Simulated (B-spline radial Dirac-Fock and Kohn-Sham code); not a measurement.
# The Co-like isoelectronic sequence (27 electrons), Z = 93 to 110

Method: Dirac-Fock ΔSCF + Breit + QED. Computed with a radial finite-basis atomic code. Binding energies in eV, tabulated ground configurations ([Ar] 3d9 throughout). Electron correlation is not included.

| ion | 1s | 2s | 2p1/2 | 2p3/2 | outermost level | NIST ionisation energy |
| --- | --- | --- | --- | --- | --- | --- |
| Np⁶⁶⁺ | 123191.1 | 26828.7 | 26026.0 | 22004.7 | 7861.7 (3d) | 7770 ± 40 |
| Pu⁶⁷⁺ | 126428.0 | 27625.3 | 26808.9 | 22566.6 | 8086.0 (3d) | 7990 ± 40 |
| Am⁶⁸⁺ | 129736.7 | 28441.5 | 27610.3 | 23135.9 | 8313.5 (3d) | 8210 ± 50 |
| Cm⁶⁹⁺ | 133118.3 | 29278.0 | 28430.7 | 23712.6 | 8544.2 (3d) | 8440 ± 50 |
| Bk⁷⁰⁺ | ? | ? | ? | ? | ? | ? |
| Cf⁷¹⁺ | 140073.7 | 31008.0 | 30130.5 | 24888.7 | 9015.4 (3d) | 8900 ± 60 |
| Es⁷²⁺ | 143658.2 | 31903.9 | 31011.3 | 25488.0 | 9255.8 (3d) | 9140 ± 70 |
| Fm⁷³⁺ | 147313.3 | 32820.7 | 31913.6 | 26094.9 | 9499.6 (3d) | 9370 ± 90 |
| Md⁷⁴⁺ | 151046.5 | 33760.0 | 32838.2 | 26709.3 | 9746.5 (3d) | 9620 ± 90 |
| No⁷⁵⁺ | 154857.3 | 34722.3 | 33785.8 | 27331.3 | 9996.8 (3d) | 9860 ± 100 |
| Lr⁷⁶⁺ | 158742.5 | 35707.0 | 34757.3 | 27960.9 | 10250.4 (3d) | 10110 ± 110 |
| Rf⁷⁷⁺ | 162714.9 | 36717.1 | 35753.7 | 28598.1 | 10507.2 (3d) | 10360 ± 120 |
| Db⁷⁸⁺ | 166771.8 | 37752.4 | 36775.8 | 29242.9 | 10767.3 (3d) | 10610 ± 120 |
| Sg⁷⁹⁺ | 170916.0 | 38813.9 | 37824.8 | 29895.3 | 11030.7 (3d) | 10870 ± 140 |
| Bh⁸⁰⁺ | 175150.1 | 39902.3 | 38901.7 | 30555.4 | 11297.5 (3d) | 11130 ± 150 |
| Hs⁸¹⁺ | 179480.2 | 41019.6 | 40007.8 | 31223.2 | 11567.5 (3d) | 11390 ± 160 |
| Mt⁸²⁺ | 183893.4 | 42163.3 | 41143.9 | 31898.7 | 11840.9 (3d) | 11660 ± 170 |
| Ds⁸³⁺ | 188408.5 | 43337.7 | 42311.8 | 32581.9 | 12117.6 (3d) | 11930 ± 190 |

Q: Fill in the row of Bk⁷⁰⁺.

A: 1s 136562.3, 2s 30133.1, 2p1/2 29270.5, 2p3/2 24296.9, outermost 8778.2 (3d), NIST 8670 ± 60 eV.

NIST's values are for the lowest levels; a dash marks a value that is missing or belongs to another shell. Their kind here: theoretical. Where a p, d or f shell is open in either ion the computed value averages over both j values and all terms, while the table refers to the lowest levels; that difference holds spin-orbit splitting (largest in heavy or highly charged ions), term energies where several electrons share open shells, and correlation, and it can reach 10 % or more.
